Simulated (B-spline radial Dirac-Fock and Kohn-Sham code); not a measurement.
**Magnetic form factor of the 6d shell of Hs⁵⁺**

System: hassium as Hs⁵⁺, [Rn] 5f14 6d3 (predicted ground configuration).

The run's input, task.json:

```json
{"items": [{
  "Z": 108,
  "q": 5,
  "cfg": [[1, 0, 2], [2, 0, 2], [2, 1, 6], [3, 0, 2], [3, 1, 6], [3, 2, 10], [4, 0, 2], [4, 1, 6], [4, 2, 10], [4, 3, 14], [5, 0, 2], [5, 1, 6], [5, 2, 10], [5, 3, 14], [6, 0, 2], [6, 1, 6], [6, 2, 3]],
  "A": 269,
  "rrms": 5.9666,
  "do": ["scatter"],
  "s": [0.0, 0.05, 0.1, 0.15, 0.2, 0.25, 0.3, 0.35, 0.4, 0.45, 0.5, 0.6, 0.7, 0.8, 0.9, 1.0, 1.1, 1.2, 1.4, 1.6, 1.8, 2.0, 2.5, 3.0, 3.5, 4.0, 5.0, 6.0],
  "pz": [0, 0.1, 0.2, 0.3, 0.4, 0.5, 0.6, 0.8, 1.0, 1.2, 1.4, 1.6, 1.8, 2.0, 2.5, 3.0, 4.0, 5.0, 7.0, 10.0, 15.0, 20.0, 30.0, 40.0, 60.0, 100.0],
  "hv_scatter": [1000, 5000, 8047.8, 10000, 20000, 30000, 100000, 500000]
}]}
```

Run with: `python xray_run.py task.json out`

The computed values come from an atomic code on a B-spline grid: Dirac-Fock orbitals of the configuration average with a finite nucleus. ⟨j_K⟩ is the integral of the 6d radial density with the spherical Bessel function j_K(4πsr), s = sin θ/λ.

```tsv
s (Å⁻¹)	⟨j0⟩	⟨j2⟩	⟨j4⟩
0	1.0000	0.0000	0.0000
0.05	0.9416	0.0231	0.0002
0.1	0.7842	0.0824	0.0029
0.15	0.5721	0.1536	0.0122
0.2	0.3567	0.2111	0.0308
0.25	0.1773	0.2385	0.0569
0.3	0.0525	0.2330	0.0850
0.35	-0.0180	0.2019	0.1088
0.4	-0.0455	0.1571	0.1238
0.45	-0.0452	0.1096	0.1281
0.5	-0.0307	0.0672	0.1226
0.6	0.0056	0.0109	0.0925
0.7	0.0266	-0.0094	0.0552
0.8	0.0295	-0.0083	0.0250
0.9	0.0222	0.0005	0.0064
1	0.0122	0.0089	-0.0018
1.1	0.0039	0.0139	-0.0032
1.2	-0.0013	0.0152	-0.0009
1.4	-0.0032	0.0108	0.0058
1.6	0.0004	0.0042	0.0091
```

Radial moments of the shell: ⟨r²⟩ = 3.254, ⟨r⁴⟩ = 15.81, ⟨r⁶⟩ = 108.5 in powers of bohr.
